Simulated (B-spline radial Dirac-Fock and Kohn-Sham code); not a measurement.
1s emission of Md³⁺

System: mendelevium as Md³⁺ in the configuration [Rn] 5f10 7s2 (not the ground configuration).

Calculated with a radial B-spline solver, using a relativistic independent-particle model: LDA orbitals of the hole state, radiative multipoles to third order, Auger rates from the Coulomb interaction with a continuum orbital, Dirac-Fock energies.

```
line  multipole  energy (eV)  rate (s⁻¹)  share (%)
K-L1         M1     117123.1    4.74e+14      0.237
K-L2         E1     118082.7    6.11e+16       30.5
K-L3         E1     124164.9    9.31e+16       46.5
K-M1         M1     138072.6    1.53e+14     0.0766
K-M2         E1     138510.3    1.08e+16       5.38
K-M3         E1     139956.7    2.17e+16       10.9
K-M4         E2     140627.8    4.66e+14      0.233
K-M5         E2     140900.4    5.01e+14      0.250
K-N1         M1     143489.3    4.64e+13     0.0232
K-N2         E1     143693.2    2.76e+15       1.38
K-N3         E1     144090.9    5.90e+15       2.95
K-N4         E2     144409.7    1.47e+14     0.0735
K-N5         E2     144480.0    1.59e+14     0.0795
K-O2         E1     145131.4    7.28e+14      0.364
K-O3         E1     145233.9    1.55e+15      0.777
K-O4         E2     145362.5    3.51e+13     0.0176
K-O5         E2     145378.0    3.76e+13     0.0188
K-P2         E1     145492.6    1.42e+14     0.0709
K-P3         E1     145512.1    2.81e+14      0.140
```

The listed lines hold 100.0 % of the radiative rate. The radiative width is 132 eV in the length form and 135 eV in the velocity form; the two differ because the transition energies are not eigenvalue differences of the potential that gave the orbitals. Kα2/Kα1 is 0.656 and Kβ/Kα is 0.295.
